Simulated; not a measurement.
Worked example: the step energy

An elementary step of CH9Cl3OSi2, closed shell (CH₆Cl₂Si₂ ([CH3][Si]([SiH3])([Cl])[Cl]) + HCl + H₂O → CH₃Cl₃Si ([CH3][Si]([Cl])([Cl])[Cl]) + SiH₄ + H₂O; Si–Si, H–Cl, H–O broken or loosened, Si–Cl, Si–H, H–O formed or tightened). “Start” and “end” are the PBE0-D4/def2-TZVP structures reached by relaxing down either side of its saddle point, with the molecules still in contact.

Basis: def2-TZVPP and def2-QZVPP; cores frozen in the correlated methods.

Energies in eV:

| quantity | end | start |
| --- | --- | --- |
| Hartree–Fock, triple zeta (X = 3) | -56453.12114 | -56452.06394 |
| Hartree–Fock, quadruple zeta (X = 4) | -56454.80869 | -56453.73519 |
| MP2 correlation, X = 3 | -34.60500 | -34.85219 |
| MP2 correlation, X = 4 | -37.66113 | -37.91547 |
| CCSD(T) correlation, X = 3 | -38.61772 | -38.92523 |

Question: Work out the step energy at the basis limit: extrapolate Hartree–Fock as E(X) = E∞ + A exp(−7.88 √X) and the MP2 correlation as E(X) = E∞ + B X^−2.97 (the exponents that Neese and Valeev fitted for def2-TZVPP and QZVPP), then add CCSD(T) − MP2 in triple zeta.

Answer: Each step is linear, so take the differences first (end − start): Hartree–Fock -1.05720 (X = 3) and -1.07350 (X = 4); MP2 correlation 0.24719 and 0.25434; CCSD(T) correlation 0.30751.
Two points give E∞ = E(4) + w [E(4) − E(3)], with w = 1/(exp(7.88 (2 − √3)) − 1) = 0.1377 for Hartree–Fock and w = 1/((4/3)^2.97 − 1) = 0.7407 for the correlation.
Hartree–Fock: -1.07350 + 0.1377 × (-0.01630) = -1.0757 eV.
MP2 correlation: 0.25434 + 0.7407 × 0.00715 = 0.2596 eV.
CCSD(T) − MP2: 0.30751 − 0.24719 = 0.0603 eV.
Sum: -1.0757 + 0.2596 + 0.0603 = -0.7558 eV, or -17.43 kcal/mol. Plain CCSD(T) in triple zeta gives -0.7497 eV, so the larger basis shifts the result by -0.0061 eV.

The T1 diagnostic stays at or below 0.011.

Labels in which every atom is bracketed show which atoms are joined, not bond orders.

For scale, one of the runs: CCSD(T)/def2-TZVPP, 398 basis functions, launched by `dft run in.yaml --threads 4 --pin off --events-out ev --progress --plain --max-ram 66560MiB --backend cuda --devices 0, --max-vram 37GiB`. Time: 19 s of wall clock on 4 CPU threads of an AMD EPYC 7R13 and a share of one NVIDIA H100; the host was shared. Peak host memory: 1.7 GiB.
